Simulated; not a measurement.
Species: a nucleus of charge 93.1 with 93 electrons. Configuration: [Rn] 5f4 6d1 7s2. All-electron calculation, Dirac Kohn-Sham, PBEsol, spin-unpolarised, spherical densities, finite nucleus; open shells are shared between the two j in proportion to 2j + 1; Fermi nuclear charge, rms radius 5.7436 fm. Program: a radial shooting solver on a logarithmic mesh with Libxc functionals. Some entries of the table are withheld. Estimate them.

orbital,occ.,eigenvalue (eV),<r> (bohr)
1s1/2,2,-119010.3,0.01342
2s1/2,2,-22331.38,0.05554
2p1/2,2,-21568.13,0.04487
2p3/2,4,-17509.89,0.05524
3s1/2,2,(1),0.1447
3p1/2,2,-5307.970,0.1357
3p3/2,4,-4370.104,0.1544
3d3/2,4,-3803.705,0.1330
3d5/2,6,-3614.539,0.1385
4s1/2,2,-1453.923,0.3141
4p1/2,2,-1293.245,0.3121
4p3/2,4,-1047.161,0.3489
4d3/2,4,-789.3524,0.3451
4d5/2,6,-744.2342,0.3561
4f5/2,6,-405.1311,0.3441
4f7/2,8,-393.2499,0.3495
5s1/2,2,-326.5087,0.6523
5p1/2,2,-263.3215,0.6773
5p3/2,4,-204.0663,0.7565
5d3/2,4,-111.0318,0.8442
5d5/2,6,-102.2049,0.8722
6s1/2,2,-50.7914,1.435
6p1/2,2,-32.3272,1.602
6p3/2,4,-22.5886,1.846
5f5/2,1.71429,-5.8002,1.375
7s1/2,2,(2),3.922
5f7/2,2.28571,-4.8120,1.422
6d3/2,0.4,-3.2973,3.029
6d5/2,0.6,-2.7491,3.241

Answer. 
(1) 3s1/2 eigenvalue (eV): -5660.954
(2) 7s1/2 eigenvalue (eV): -4.9127

Cost: the run behind this took 0.24 s on one thread (processor not recorded).
